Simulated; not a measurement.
Calculated with an electronic-structure code (gas phase, PBE0-D4/def2-TZVP geometries, no zero-point term in ΔE). CBS: MP2 limit from def2 TZ/QZ plus the TZ coupled-cluster correction, frozen cores. DFT in def2-TZVPP. B3LYP here is the variant with VWN-RPA as its local correlation; programs differ in this. Each species was taken in one conformer, which may not be the lowest.

`B[SiH](C)CC` + `FCC[SiH2]Cl` → `CC[SiH](C)F` + `BCC[SiH2]Cl`  (redistribution)

`B[SiH](C)CC`:

Z-matrix (Å, degrees):
```
Si
C 1 1.879
C 1 1.885 2 110.7
B 1 2.010 2 113.2 3 129.4
H 1 1.504 2 108.5 3 -117.9
H 2 1.092 1 110.8 3 177.1
H 2 1.093 1 111.0 3 -63.1
H 2 1.093 1 111.0 3 56.9
C 3 1.525 1 113.8 2 -173.9
H 3 1.096 1 108.0 2 -51.0
H 3 1.096 1 108.3 2 63.1
H 4 1.198 1 122.7 2 -151.2
H 4 1.199 1 120.9 2 32.1
H 9 1.093 3 111.5 1 -59.2
H 9 1.093 3 111.8 1 -179.5
H 9 1.093 3 111.2 1 60.3
```

`FCC[SiH2]Cl`:

Z-matrix (Å, degrees):
```
C
C 1 1.510
F 1 1.386 2 109.9
H 1 1.094 2 111.3 3 119.1
H 1 1.094 2 111.7 3 -119.0
Si 2 1.873 1 114.7 3 -56.3
H 2 1.096 1 110.2 3 65.9
H 2 1.095 1 108.9 3 -177.3
Cl 6 2.062 2 108.7 1 -55.8
H 6 1.483 2 109.6 1 -173.2
H 6 1.479 2 113.0 1 63.8
```

`CC[SiH](C)F`:

```xyz
14

C    -1.243   -1.244    0.463
C    -0.942    0.222    0.766
Si    0.799    0.751    0.364
C     1.250    0.488   -1.419
F     1.805   -0.129    1.263
H    -2.267   -1.509    0.738
H    -1.124   -1.467   -0.601
H    -0.573   -1.908    1.013
H    -1.119    0.437    1.826
H    -1.626    0.879    0.213
H     1.011    2.172    0.754
H     1.148   -0.562   -1.703
H     0.600    1.080   -2.070
H     2.282    0.791   -1.607
```

`BCC[SiH2]Cl`:

Z-matrix (Å, degrees):
```
C
C 1 1.530
B 1 1.549 2 118.4
H 1 1.097 2 111.7 3 -131.5
H 1 1.109 2 109.7 3 115.3
Si 2 1.864 1 114.3 3 -170.8
H 2 1.095 1 110.5 3 -48.3
H 2 1.097 1 110.4 3 68.3
H 3 1.199 1 121.3 2 16.3
H 3 1.198 1 119.9 2 -167.2
Cl 6 2.065 2 109.0 1 59.1
H 6 1.485 2 111.4 1 -58.6
H 6 1.484 2 112.2 1 177.9
```

```csv
level,ΔE (eV),difference from CCSD(T)/CBS
PBE-D4,-2.41,0.22
r2SCAN-D4,-2.58,0.05
PBE0-D4,-2.49,0.14
B3LYP-D4,-2.55,0.08
ωB97X-V,-2.52,0.11
ωB97M-V,-2.62,0.01
B2PLYP,-2.62,0.01
PBE,-2.41,0.22
r2SCAN,-2.58,0.05
PBE0,-2.49,0.14
B3LYP,-2.55,0.08
HF/def2-TZVPP,-2.62,0.01
MP2/def2-TZVPP,-2.73,-0.10
SCS-MP2/def2-TZVPP,-2.66,-0.03
CCSD/def2-TZVPP,-2.58,0.05
CCSD(T)/def2-TZVPP,-2.57,0.06
HF/def2-QZVPP,-2.65,-0.02
MP2/def2-QZVPP,-2.77,-0.14
SCS-MP2/def2-QZVPP,-2.70,-0.07
HF/CBS(def2),-2.65,-0.02
MP2/CBS(def2),-2.79,-0.16
CCSD/CBS(def2),-2.64,-0.01
CCSD(T)/CBS,-2.63,0
```

Largest T1 diagnostic among the species: 0.010.

From PBE to PBE0 (25 % exact exchange), in def2-TZVPP and without D4, ΔE moves by −0.08 eV.

CCSD(T)/CBS has its own doubt, a few kJ/mol and more with outer-core shells, so smaller differences from it don't rank the levels.

Wall times of runs on species here (11 to 16 atoms): PBE-D4/def2-TZVPP single point (4 runs), 1.1 to 4.4 s each; r2SCAN-D4/def2-TZVPP single point (4 runs), 1.9 to 9 s each; wB97X-V/def2-TZVPP single point (4 runs), 3 to 14 s each; B97M-V/def2-TZVPP single point (2 runs), 3 to 30 s each; PBE0-D4/def2-TZVP relaxation (4 runs), 8 to 90 s each; PBE0-D4/def2-TZVP vibrational analysis (2 runs), 81 s to 8.7 min each. They ran on 4 threads of various AMD EPYC and Arm Neoverse processors (where recorded). Some hosts were shared, and the program was a development build.
